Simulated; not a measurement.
**Isomers of C4H3F3**

2 of its isomers, all singlets with charge 0: A = `FC1=CCC1(F)F`; B = `FC1=CC(F)C1F`.

Shapes, held fixed at every level: PBE0-D4/def2-TZVP. Programs: an electronic-structure code.

A:

```xyz
10

F    -1.8906   -1.4860    0.0900
C    -0.7887   -0.7725    0.0936
C     0.4611   -0.9837    0.4876
C     0.9200    0.4058    0.0716
C    -0.5422    0.6287   -0.3798
F    -1.2084    1.6064    0.2701
F    -0.7156    0.8550   -1.6990
H     0.9813   -1.8170    0.9364
H     1.2288    1.0679    0.8823
H     1.6373    0.4440   -0.7499
```

B:

```xyz
10

F    -0.0616   -0.9351   -2.2180
C    -0.0750   -0.5287   -0.9713
C    -0.2840   -1.1329    0.1947
C     0.0644    0.1210    0.9467
F    -0.9203    0.6089    1.7733
C     0.1722    0.8373   -0.4261
F     1.3824    1.4047   -0.7249
H    -0.5851   -2.1199    0.5127
H     1.0048    0.1152    1.5018
H    -0.6145    1.5783   -0.5858
```

Electronic energies in kJ/mol, without zero-point or thermal terms.

```
                level                    kind  B − A
     SPW92/def2-TZVPP                     LDA  +25.8
 r2SCAN-D4/def2-TZVPP                meta-GGA  +24.2
  B3LYP-D4/def2-TZVPP           global hybrid  +19.6
r2SCAN0-D4/def2-TZVPP           global hybrid  +24.7
   wB97M-V/def2-TZVPP  range-separated hybrid  +23.3
       MP2/def2-TZVPP     perturbation theory  +23.3
      CCSD/def2-TZVPP   coupled cluster or CI  +23.4
 CCSD(T)/CBS estimate   coupled cluster or CI  +22.9
```

The highest level, CCSD(T)/CBS estimate, puts A lowest of these. All levels agree on that. The B − A difference spans +19.6 to +25.8 kJ/mol over the levels. The CBS estimate extrapolates MP2 from def2-TZVPP and def2-QZVPP and adds CCSD(T) − MP2 in the triple-zeta set, cores frozen.

Run times: 16 timed runs behind this (inputs of 10 atoms) took 1.1 s to 5.6 min of wall time each (median 7.5 s), on 4 threads of Arm Neoverse V1 or Arm Neoverse V2 (where recorded). Of these: B3LYP-D4/def2-TZVPP single point (2 runs), 3.9 to 4.8 s each; r2SCAN-D4/def2-TZVPP single point (2 runs), 4.1 to 6 s each; MP2/def2-QZVPP single point (2 runs), 20 to 29 s each; CCSD(T)/def2-TZVPP single point (2 runs), 4.1 to 5.6 min each. This isn't a like-for-like benchmark. Some hosts were shared with other jobs. The program was a development build.
